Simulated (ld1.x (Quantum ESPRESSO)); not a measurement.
Te: ultrasoft pseudisation with LDA (PZ), scalar-relativistic reference atom.

Te (Z = 52), ultrasoft, made with ld1.x (Quantum ESPRESSO) 7.5 (LDA (PZ), scalar-relativistic). Core [Kr] 4d10, reference 5s2 5p1 (charge +3). Waves: 5s (bound): rcut 1.45, rcutus 1.55 bohr; 5s channel at -2.7 Ry: rcut 1.45, rcutus 1.55 bohr; 5p (bound): rcut 1.30, rcutus 1.70 bohr; 5p channel at -1.05 Ry: rcut 1.30, rcutus 1.70 bohr; 5d channel at 0.2 Ry: rcut 1.35, rcutus 1.45 bohr; 5d channel at 2.5 Ry: rcut 1.35, rcutus 1.45 bohr. Local part: all-electron potential smoothed inside 1.65 bohr (lloc = -1). Core correction: none. Augmentation charge: built from norm-conserving waves at rcut, not smoothed further.

All-electron outer shells of the reference configuration (LDA (PZ), scalar-relativistic, ld1.x):

```
shell  level (eV)  outermost node (bohr)  outermost maximum (bohr)
   4d      -72.46                   0.36                      0.81
   5s      -43.14                   0.91                      1.73
   5p      -31.99                   0.99                      1.99
```

(1) Does the generator finish with these settings?

Answers

(1) No. ld1.x (Quantum ESPRESSO) 7.5 stopped with "run_pseudo: Errors in PS-KS equation": the pseudo-atom solver did not find the valence states with the expected number of nodes, which is the usual sign of a ghost state. Before that it printed "Warning: n=1, l=0 expected 0 nodes, found 1".

The run behind this lasted 0.63 s of wall time on one thread (processor not recorded).
